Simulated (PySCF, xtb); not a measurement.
C4H10O, SMILES CCCCO. Other conformers were not sampled.

Harmonic wavenumbers (cm⁻¹) from GFN2-xTB (xtb 6.7.1) at its own minimum, in rising order: 94, 104, 187, 233, 292, 396, 420, 778, 838, 939, 949, 1030, 1078, 1105, 1128, 1162, 1217, 1221, 1270, 1281, 1287, 1357, 1384, 1416, 1493, 1495, 1500, 1503, 1506, 2848, 2882, 2963, 2979, 2989, 3000, 3035, 3036, 3041, 3566.

Task: What does TPSSh-D3(BJ)/def2-SVP (PySCF) give at its own minimum? (An estimate is asked for; the answer gives what the named calculation found.)

Result: 113, 116, 180, 254, 282, 391, 435, 745, 810, 907, 946, 1014, 1069, 1086, 1120, 1186, 1237, 1242, 1302, 1308, 1316, 1388, 1411, 1460, 1482, 1491, 1491, 1502, 1524, 2952, 2985, 3015, 3026, 3031, 3050, 3082, 3108, 3113, 3793. Paired by order, the mean absolute difference is 35 cm⁻¹ and the zero-point energies are 84.4 and 85.7 kcal/mol.
